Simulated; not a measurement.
The numbers below are computed, except where a source is named.
Q: Ionisation of Ac62+, [Ar] 3d9, to Ac63+, [Ar] 3d8, under several functionals. Dirac Kohn-Sham, spin-unpolarised, spherical densities, point nucleus; open shells are shared between the two j in proportion to 2j + 1; a radial shooting solver on a logarithmic mesh with Libxc functionals. Known Delta-SCF values: XLYP 7002.9 eV; LDA (Slater exchange, VWN5 correlation) 7001.7 eV; exchange-only B88 7001.0 eV. What does AM05 give, and what is its highest occupied eigenvalue?

A: 7001.7 eV by Delta-SCF; the 3d5/2 eigenvalue is -6851.3 eV. NIST: 6923 eV (theoretical).

Beside tabulated values, note that spin-unpolarised runs miss the spin-polarisation part of the exchange energy of open shells.

Cost: 16 timed runs behind this needed 0.06 to 0.07 s of wall time each (median 0.07 s), on one thread (processor not recorded).
